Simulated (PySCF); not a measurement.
## Substituent chemical shifts

Parent skeleton `[CH3:1][SiH3:2]`; one hydrogen on atom 2 is replaced by X. Hydrogens on one atom are averaged.

Isolated molecule, relativity neglected, a single conformation, equivalent nuclei averaged. NMR shieldings at PBE0/pcSseg-1/GIAO; geometry: PBE0-D3(BJ)/def2-SVP; PySCF 2.14.

Shifts are taken against calculated references (same method and geometry level): ¹³C, ²⁹Si, ¹H vs TMS.

Parent (X = H): C1 -10.2, Si2 -69.2, H(C1) 0.20, H(Si2) 3.89 ppm. Effects are Δδ = δ(X) − δ(H), positive for deshielding.

Problem. Give Δδ (ppm) for X = CN, NHSiH3, OiPr, OCHO, SSiH3, NHCH3, SCH3, cBu.

Solution. 
```csv
X,SMILES,C1,Si2,H(C1),H(Si2)
CN,C[SiH2]C#N,+2.6,+2.6,+0.26,+0.40
NHSiH3,C[SiH2]N[SiH3],+11.2,+47.6,+0.02,+0.88
OiPr,C[SiH2]OC(C)C,+6.8,+55.7,+0.12,+1.00
OCHO,C[SiH2]OC=O,+5.0,+61.6,+0.22,+1.20
SSiH3,C[SiH2]S[SiH3],+6.8,+51.5,+0.35,+0.85
NHCH3,CN[SiH2]C,+5.7,+39.0,+0.02,+0.76
SCH3,C[SiH2]SC,+4.0,+54.4,+0.23,+0.81
cBu,C[SiH2]C1CCC1,+2.0,+36.2,-0.07,+0.21
```

Problem. Which position responds most, and to which substituents?

Solution. Si2: from +2.6 ppm with CN to +61.6 ppm with OCHO.

Cost: 9 timed runs behind this (PBE0/pcSseg-1 NMR shielding; inputs of 8 to 18 atoms) needed 2.9 to 33 s of wall time each (median 13 s), on one thread of Arm Neoverse V1 (where recorded). Some hosts were shared with other jobs.
